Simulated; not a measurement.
Molecular dynamics of CH4Cl2OSn

input.yaml

```yaml
crystal:
  periodic: [false, false, false]
  atoms:
    - { symbol: Sn, position_ang: [-0.204986, 0.055802, 0.001455] }
    - { symbol: O, position_ang: [-0.323876, 0.165058, 1.990669] }
    - { symbol: H, position_ang: [0.047781, -0.641103, 2.401072] }
    - { symbol: Cl, position_ang: [2.070412, -0.249841, -0.595949] }
    - { symbol: C, position_ang: [-1.0496, 1.848456, -0.82215] }
    - { symbol: H, position_ang: [-1.929268, 1.570522, -1.431271] }
    - { symbol: H, position_ang: [-1.344882, 2.492512, 0.02724] }
    - { symbol: H, position_ang: [-0.280906, 2.343159, -1.4438] }
    - { symbol: Cl, position_ang: [-1.331174, -1.907266, -0.709366] }
basis:
  gaussian: { orbitals: def2-SVP }
hamiltonian:
  xc: pbe
md:
  timestep: 4.0
  n_steps: 40
  ensemble: nvt_nose_hoover
  temperature: 300.0
  initial_velocities: maxwell_boltzmann
  seed: 347654
```

Run as:

```bash
$ dft run input.yaml --threads 4 --pin off --max-ram 5120MiB --backend cpu --events-out ev --progress --plain --runs-dir out
```

It starts from a relaxed structure.

Output, in part (one step line in 2, the closing report, with atoms numbered from 0):

```
md step     0: t =     0.00 fs  T =   300.0 K  F+E_penalty+E_count = -34004.61174644 eV  E_kin = 0.271446 eV  conserved = -34004.34030044 eV  (28 SCF iters)
md step     2: t =     8.00 fs  T =  1960.7 K  F+E_penalty+E_count = -33998.56708829 eV  E_kin = 1.774117 eV  conserved = -33996.77955660 eV  (35 SCF iters)
md step     4: t =    16.00 fs  T = 253139.8 K  F+E_penalty+E_count = -33970.23651134 eV  E_kin = 229.045943 eV  conserved = -33606.15255902 eV  (40 SCF iters)
md step     6: t =    24.00 fs  T = 176108.6 K  F+E_penalty+E_count = -33973.57086540 eV  E_kin = 159.346585 eV  conserved = -32505.74828120 eV  (81 SCF iters)
md step     8: t =    32.00 fs  T = 45190.7 K  F+E_penalty+E_count = -33985.03588281 eV  E_kin = 40.889433 eV  conserved = -32000.27575813 eV  (1012 SCF iters)
md step    10: t =    40.00 fs  T =  5951.6 K  F+E_penalty+E_count = -33987.30525048 eV  E_kin = 5.385150 eV  conserved = -32001.51769876 eV  (56 SCF iters)
md step    12: t =    48.00 fs  T =  2546.1 K  F+E_penalty+E_count = -33988.90592042 eV  E_kin = 2.303754 eV  conserved = -32001.17543904 eV  (236 SCF iters)
md step    14: t =    56.00 fs  T =  1247.5 K  F+E_penalty+E_count = -33988.34694379 eV  E_kin = 1.128804 eV  conserved = -31999.87223567 eV  (194 SCF iters)
md step    16: t =    64.00 fs  T = 89258.5 K  F+E_penalty+E_count = -33978.48435902 eV  E_kin = 80.762887 eV  conserved = -31870.56307406 eV  (47 SCF iters)
md step    18: t =    72.00 fs  T = 33939.0 K  F+E_penalty+E_count = -33984.46277561 eV  E_kin = 30.708684 eV  conserved = -31574.63006377 eV  (115 SCF iters)
md step    20: t =    80.00 fs  T =  5376.5 K  F+E_penalty+E_count = -33987.63027416 eV  E_kin = 4.864744 eV  conserved = -31574.92459156 eV  (232 SCF iters)
md step    22: t =    88.00 fs  T =  2167.7 K  F+E_penalty+E_count = -33989.41937608 eV  E_kin = 1.961333 eV  conserved = -31575.03874101 eV  (103 SCF iters)
md step    24: t =    96.00 fs  T =  1024.7 K  F+E_penalty+E_count = -33990.06155760 eV  E_kin = 0.927190 eV  conserved = -31575.25191551 eV  (63 SCF iters)
md step    26: t =   104.00 fs  T =   534.5 K  F+E_penalty+E_count = -33990.25308336 eV  E_kin = 0.483598 eV  conserved = -31575.23966688 eV  (93 SCF iters)
md step    28: t =   112.00 fs  T =   318.8 K  F+E_penalty+E_count = -33990.41847332 eV  E_kin = 0.288479 eV  conserved = -31575.22559745 eV  (95 SCF iters)
md step    30: t =   120.00 fs  T =   190.4 K  F+E_penalty+E_count = -33990.54230501 eV  E_kin = 0.172260 eV  conserved = -31575.25912471 eV  (95 SCF iters)
md step    32: t =   128.00 fs  T =   165.5 K  F+E_penalty+E_count = -33990.66931954 eV  E_kin = 0.149705 eV  conserved = -31575.28207397 eV  (94 SCF iters)
md step    34: t =   136.00 fs  T =   145.1 K  F+E_penalty+E_count = -33990.74833228 eV  E_kin = 0.131278 eV  conserved = -31575.28641345 eV  (95 SCF iters)
md step    36: t =   144.00 fs  T =   119.5 K  F+E_penalty+E_count = -33990.79973698 eV  E_kin = 0.108137 eV  conserved = -31575.29258541 eV  (94 SCF iters)
md step    38: t =   152.00 fs  T =    83.7 K  F+E_penalty+E_count = -33990.81809636 eV  E_kin = 0.075756 eV  conserved = -31575.29456798 eV  (102 SCF iters)
md step    40: t =   160.00 fs  T =    60.0 K  F+E_penalty+E_count = -33990.82712284 eV  E_kin = 0.054327 eV  conserved = -31575.29137533 eV  (460 SCF iters)
Total energy: -33990.82722135 eV, -1249.1398605743 hartree
Atom 0 at    -0.136201    -0.133054    -0.151104 Å, force    -0.249548     0.176409    -0.400497 eV/Å
Atom 1 at    -1.701994     1.960401     1.856560 Å, force     0.226922     0.439311    -0.107850 eV/Å
Atom 2 at    12.341709   -19.472894    11.235677 Å, force    -0.000014     0.000021    -0.000004 eV/Å
Atom 3 at     2.217199    -0.219051    -0.633247 Å, force    -0.096094    -0.074481    -0.062936 eV/Å
Atom 4 at    -0.923111     2.606088     1.315741 Å, force    -0.353628    -0.236176     0.325816 eV/Å
Atom 5 at    -0.925901     1.111050    -1.224991 Å, force     0.304514    -0.313745     0.222588 eV/Å
Atom 6 at   -22.958019    -1.114050     5.513434 Å, force     0.000055     0.000015    -0.000007 eV/Å
Atom 7 at    16.377855    16.433322   -19.590896 Å, force    -0.000019    -0.000006     0.000018 eV/Å
Atom 8 at    -1.366421    -2.122158    -0.722092 Å, force     0.167812     0.008652     0.022872 eV/Å
Dipole moment:    -0.349193     0.468043     0.321746 e Å
```

All steps were run. The conserved energy changed by up to 270000 meV per atom, so the integration failed: the time step of 4 fs is too long for the fastest motions that this run met, and the later frames carry no physical meaning.

Parted: Sn1–O2 2.00 → 3.30 Å, Sn1–C5 2.15 → 3.21 Å, O2–H3 0.98 → 27.29 Å, C5–H6 1.11 → 2.95 Å, C5–H7 1.11 → 22.74 Å, C5–H8 1.11 → 30.46 Å. Joined: Sn1–H6 2.71 → 1.82 Å, O2–C5 3.36 → 1.15 Å. It ends as CO + Cl2HSn + H + H + H. Pairs count as bonded within 1.25 times the sum of covalent radii (0.12 Å more for H–H).

Last frame:

```xyz
9
Properties=species:S:1:pos:R:3
Sn -0.136 -0.133 -0.151
O -1.702 1.960 1.857
H 12.342 -19.473 11.236
Cl 2.217 -0.219 -0.633
C -0.923 2.606 1.316
H -0.926 1.111 -1.225
H -22.958 -1.114 5.513
H 16.378 16.433 -19.591
Cl -1.366 -2.122 -0.722
```

The run took 72 s on 4 threads of Intel(R) Xeon(R) 6975P-C (Granite Rapids) (shared host), peak memory 0.22 GiB.
